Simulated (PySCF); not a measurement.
C3H10OSi2, SMILES C[C@@H]1O[C@H]([SiH3])[SiH2]1. Heavy atoms are numbered as in [CH3:1][C@@H:2]1[O:3][C@H:4]([SiH3:5])[SiH2:6]1. Hydrogens are named by the atom that carries them.

Coordinates come from a PBE-D3(BJ)/def2-SVP optimisation. The structure was generated by enumeration; whether it is a known compound was not checked.

Method: M06-2X/def2-TZVP run with PySCF.

ESP charges are fitted to the potential on shells at 1.4 to 2.0 van der Waals radii. Atomic charges (e), one atom of each kind:

| atom | Mulliken | ESP fit | meta-Löwdin | IAO | Löwdin |
|---|---|---|---|---|---|
| C1 (CH3) | -0.40 | -0.60 | -0.32 | -0.41 | -0.32 |
| C2 (CH) | -0.11 | 0.40 | -0.08 | -0.15 | -0.41 |
| O3 | -0.29 | -0.46 | -0.43 | -0.44 | 0.13 |
| C4 (CH) | -0.28 | 0.10 | -0.34 | -0.46 | -0.52 |
| Si5 (SiH3) | 0.22 | 0.15 | 0.50 | 0.64 | 0.26 |
| Si6 (SiH2) | 0.26 | 0.06 | 0.59 | 0.74 | 0.36 |
| H on C1 | 0.15 | 0.17 | 0.12 | 0.14 | 0.13 |
| H on C2 | 0.13 | 0.00 | 0.10 | 0.13 | 0.14 |
| H on C4 | 0.15 | 0.06 | 0.12 | 0.14 | 0.14 |
| H on Si5 | -0.03 | -0.06 | -0.10 | -0.13 | -0.04 |
| H on Si6 | 0.00 | -0.02 | -0.09 | -0.12 | -0.02 |

Task: Give the Mayer and Wiberg (Löwdin basis) orders of the bonds. (Estimate from the structure and the level; the computed values follow.)

Result: 
```json
[
 {"bond": "C1–C2", "Mayer": "0.96", "Wiberg": "1.32"},
 {"bond": "C2–O3", "Mayer": "0.92", "Wiberg": "1.35"},
 {"bond": "O3–C4", "Mayer": "0.90", "Wiberg": "1.36"},
 {"bond": "C4–Si5", "Mayer": "0.97", "Wiberg": "1.15"},
 {"bond": "C2–Si6", "Mayer": "0.96", "Wiberg": "1.02"},
 {"bond": "C4–Si6", "Mayer": "0.95", "Wiberg": "1.05"}
]
```
